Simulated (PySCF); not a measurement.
Fill in the blanks.

Compound: C5H5F3O2.
Bonds: C1–C2 (double), C2–C3, C3–O4 (double), C3–O5, O5–C6, C6–F7, C2–C8, C8–F9, C8–F10. Hydrogens: H11, H12 on C1; H13, H14 on C6; H15 on C8.

Conformer (atom-mapped SMILES and torsion angles): `[CH2:1]=[C:2]([C:3](=[O:4])[O:5][CH2:6][F:7])[CH:8]([F:9])[F:10]`: C1–C2–C3–O4 -163°, C2–C3–O5–C6 -175°, C3–O5–C6–F7 95°, C1–C2–C8–F9 25°.

```csv
property,level,value
point group of the GFN2-xTB geometry,GFN2-xTB,C1
"rotational constants A, B, C of the GFN2-xTB geometry",GFN2-xTB,"3.155, 0.639, 0.593 GHz"
dipole moment,PBE0/def2-SVPD,2.31 D
HOMO energy,PBE0/def2-SVPD,-9.00 eV
LUMO energy,PBE0/def2-SVPD,?
lowest singlet excitation,TDDFT PBE0/def2-SVPD,"4.96 eV (250 nm, f = 0.001)"
strongest line among the 6 lowest singlet transitions,TDDFT PBE0/def2-SVPD,"S2 at 6.35 eV (195 nm, f = 0.179)"
lowest triplet excitation (Tamm–Dancoff),TDA PBE0/def2-SVPD,3.82 eV
static isotropic polarisability,PBE0/def2-SVPD,?
electronic spatial extent ⟨r²⟩ about the centre of nuclear charge,PBE0/def2-SVPD,?
13C chemical shifts (computed TMS as zero) by class,GIAO PBE0/pcSseg-1,"169.4 (C3), 143.7 (C2), 141.6 (C1), 116.6 (C8), 96.7 (C6) ppm"
1H chemical shifts (computed TMS as zero) by class,GIAO PBE0/pcSseg-1,"7.28 (H12), 7.16 (H15), 7.09 (H11), 6.40 (H13/H14) ppm"
"isotropic shieldings of nuclei other than C and H, by class",GIAO PBE0/pcSseg-1,"-83 (O4), 110 (O5), 310 (F9/F10), 346 (F7) ppm"
```

Electronic properties: PySCF, gas phase, density fitting. One conformer (not necessarily the lowest) at the GFN2-xTB geometry, without solvent or vibrations. NMR classes are plain means over equivalent atoms (diastereotopic ones count apart unless rotation or inversion swaps them), as if these changed places fast; in this geometry the members of some classes differ.

Question: Give the static isotropic polarisability.

Answer: 69.8 au.

Question: What is the electronic spatial extent ⟨r²⟩ about the centre of nuclear charge?

Answer: 1759 bohr².

Question: The LUMO energy?

Answer: -2.24 eV.

The polarisability is 10.34 Å³ as a volume (1 au = 0.148185 Å³), or 0.89 au for each of the 78 electrons. The vertical singlet–triplet gap S1 − T1 is 1.14 eV (TDDFT singlet less Tamm–Dancoff triplet; S1: HOMO→LUMO, weight 0.77; T1: HOMO−1→LUMO, weight 0.66).

Wall-clock times with 15 atoms in the input: PBE0/pcSseg-1 NMR shielding, 35 s; TDDFT PBE0/def2-SVPD, 60 s. They ran on one thread of Arm Neoverse V1. Each time covers all that its run computed. The hosts were shared with other jobs, which can slow a run.
